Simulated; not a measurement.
Reactions of C3H8SSi, SMILES `CC[Si]SC`.

Gas-phase electronic energies from the program, PBE0-D4/def2-TZVP geometries. CBS: MP2 limit from def2 TZ/QZ plus the TZ coupled-cluster correction, frozen cores. This one scheme is used for every species. Functionals use def2-TZVPP. Triplets are unrestricted, without spin–orbit coupling. def2 core potentials past Kr. For Mg, Sn outer-core shells are correlated without core-valence functions, which leaves a few kJ/mol of doubt a bond. Each species was taken in one conformer, which may not be the lowest.

```json
{"reaction": "`CC[Si]SC` + `[Cl][SnH3]` → `CC[Si]Cl` + `C[S][SnH3]`", "PBE0-D4 (kJ/mol)": "12"}
{"reaction": "`CC[Si]SC` → `CS[SiH]` + `C=C`", "PBE0-D4 (kJ/mol)": "139"}
{"reaction": "`CC[Si]SC` + `OCS` → `CC[SiH]` + `CSC(O)S`", "PBE0-D4 (kJ/mol)": "155"}
{"reaction": "`CC[Si]SC` + `O[SiH3]` → `CC[Si]O[SiH3]` + CH₃SH", "PBE0-D4 (kJ/mol)": "-23"}
{"reaction": "`CC[Si]SC` → `C=C[SiH](C)S`", "PBE0-D4 (kJ/mol)": "-88"}
{"reaction": "`CC[Si]SC` + `OCS` → `CS[Si]O` + `CCCS`", "PBE0-D4 (kJ/mol)": "-197"}
{"reaction": "`CC[Si]SC` + `C#CN` → `CC[Si]N` + `C#CSC`", "PBE0-D4 (kJ/mol)": "-25"}
{"reaction": "`CC[Si]SC` + `[SH][Mg][SH]` → `C[S][Mg][SH]` + `CC[Si]S`", "PBE0-D4 (kJ/mol)": "19"}
{"reaction": "`CC[Si]SC` → `[CH2]` (triplet) + `CC[Si]S`", "PBE0-D4 (kJ/mol)": "421"}
{"reaction": "`CC[Si]SC` + H₂O → `CS[Si]O` + `CC`", "PBE0-D4 (kJ/mol)": "-145"}
```

Q: Give the CCSD(T)/CBS values in the same order. (Best estimate.)

A: Computed: 9, 122, 151, -33, -100, -205, -39, 19, 422, -146 kJ/mol.

Largest T1 diagnostic: 0.016, for `CS[SiH]`.

Wall times of runs on species here (3 to 13 atoms): PBE0-D4/def2-TZVPP single point (24 runs), 0.2 to 7 s each; PBE0-D4/def2-TZVP vibrational analysis (20 runs), 0.8 s to 6.8 min each. They ran on 2 to 4 threads of various AMD EPYC, Arm Neoverse and Intel Xeon processors (where recorded). Some hosts were shared, and the program was a development build.
